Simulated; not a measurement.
The same path of ClFGeH2 (5 atoms, charge 0, multiplicity 1) was run twice with different band settings. Lost on the way: Ge1–Cl2, Ge1–H3. Made: Cl2–H3.

Computed with an electronic-structure code, RKS B3LYP-D4/def2-SVP.

Relaxed end points:

```xyz
5
Properties=species:S:1:pos:R:3
Ge 0.335 -0.055 0.089
Cl 0.686 -0.003 2.218
H 1.677 0.046 -0.645
F -0.573 1.377 -0.308
H -0.555 -1.258 -0.244
```

```xyz
5
Properties=species:S:1:pos:R:3
Ge -0.274 -0.320 -0.861
Cl 1.500 -0.209 1.429
H 2.457 0.440 0.848
F -0.920 1.297 -0.521
H -1.194 -1.102 0.215
```

Common settings: movable images 7; climbing image yes; spring 5.0 eV/Å²; start path through a guess of the saddle point; force threshold 0.05 eV/Å; iteration limit 60; end points relaxed.

| run | optimiser | largest step |
| --- | --- | --- |
| 1 | quadratic models (default) | default |
| 2 | lbfgs | 0.02 Å |

(1) What does each run give, and how far can it be trusted?

## Answers

(1) Run 1: converged after 10 iterations, highest image 2.258 eV above the first end. A vibrational analysis at the climbing image gives one clearly imaginary mode, 952i cm⁻¹: a first-order saddle point.
Run 2: converged after 39 iterations, highest image 2.258 eV above the first end. Another band between the same ends (7 images) ends at a top of the same energy, where a vibrational analysis finds 1 clearly imaginary mode.
The orbitals stay closed-shell, which can raise the energy where a bond breaks towards radicals; this wasn't checked here.

Wall-clock times: B3LYP-D4/def2-SVP relaxation (2 runs, 5 atoms), 15 to 31 s each; B3LYP-D4/def2-SVP vibrational analysis, 46 s; B3LYP-D4/def2-SVP path search (2 runs, 5 atoms), 2.9 to 9.9 min each. They ran on one thread of Arm Neoverse V2. The times give a sense of scale, and aren't a controlled comparison. The hosts were shared, so the times are rough. The program was a development build.
